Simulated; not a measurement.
Input (wB97M-V/def2-TZVPD):

Input:
```yaml
crystal:
  periodic: [false, false, false]
  atoms:
    - {symbol: Bi, position_ang: [0.00166892, 0.00094253, 0.19241609]}
    - {symbol: F, position_ang: [-1.45671306, -1.09899799, -0.57354187]}
    - {symbol: F, position_ang: [-0.22861908, 1.80233288, -0.59840566]}
    - {symbol: F, position_ang: [1.66994099, -0.71202713, -0.60255645]}
basis:
  gaussian:
    orbitals: def2-TZVPD
hamiltonian:
  xc: {name: wB97M-V}
total_charge: 1
magnetization: {spin_polarized: true, initial_magnetization: 1}
output: {forces: true}
```

End of the output:

```
mean field: 1.46 GiB planned
mean field evaluation 1: about -13965.5517 eV, gradient 7.1e1 eV
mean field evaluation 2: about -13942.3172 eV, gradient 1.2e2 eV
mean field evaluation 4: about -13981.1986 eV, gradient 1.8e0 eV
mean field evaluation 8: about -13981.2218 eV, gradient 8.9e-2 eV
mean field evaluation 16: about -13981.2874 eV, gradient 2.7e-3 eV
mean field -13981.28742758 eV, -513.8028361066 hartree, gradient 6.6e-5 eV, S^2 0.768394; 0 other end points of the search recorded, 0 dependent functions left out
the calculation of the forces begins
reference -13981.28750196 eV, -513.8028388398 hartree; 25, 24 occupied and 151, 152 virtual orbitals, 1016 factors
Total energy: -13981.28750196 eV, -513.8028388398 hartree
Atom 0 at     0.001669     0.000943     0.192416 Å, force    -0.006501    -0.003767    -0.760595 eV/Å
Atom 1 at    -1.456713    -1.098998    -0.573542 Å, force     0.447162     0.337265     0.248011 eV/Å
Atom 2 at    -0.228619     1.802333    -0.598406 Å, force     0.070686    -0.552147     0.255633 eV/Å
Atom 3 at     1.669941    -0.712027    -0.602556 Å, force    -0.511347     0.218648     0.256950 eV/Å
Dipole moment:     0.005763     0.003254     0.664327 e Å
```
